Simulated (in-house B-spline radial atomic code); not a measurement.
Orbital energies and mean radii along the 9-electron series, configuration [He] 2s2 2p5. The effective charge is n√(-2ε), a non-relativistic measure. Computed with an all-electron radial atomic-structure program (B-spline basis): Dirac-Hartree-Fock, average of the configuration, finite nuclei.

For ions that NIST doesn't list, the configuration is carried over from the isoelectronic series.

```tsv
ion	Z	energy of 2p1/2 (Eh)	mean radius of 2p1/2 (bohr)	energy of 2s1/2 (Eh)	mean radius of 2s1/2 (bohr)	effective charge of 2p1/2
Mt100+	109	-1726.28	0.032663	-1754.64	0.041795	117.52
Ds101+	110	-1772.49	0.032014	-1800.88	0.04108	119.08
Rg102+	111	-1819.99	0.03137	-1848.38	0.040372	120.66
Cn103+	112	-1868.83	0.030731	-1897.09	0.039672	122.27
Fl105+	114	-1970.8	0.029466	-1998.47	0.038294	125.56
Mc106+	115	-2024.1	0.02884	-2051.3	0.037614	127.25
Lv107+	116	-2079.03	0.028217	-2105.54	0.036942	128.97
Ts108+	117	-2135.69	0.027598	-2161.36	0.036275	130.71
Og109+	118	-2194.2	0.026981	-2218.79	0.035615	132.49
```

How does the screening of 2p1/2 change?

Z less the effective charge goes from -8.52 at Z = 109 to -14.49 at Z = 118.

Cost: 9 timed runs behind this needed 0.23 to 0.59 s of wall time each (median 0.42 s), on one thread (processor not recorded).
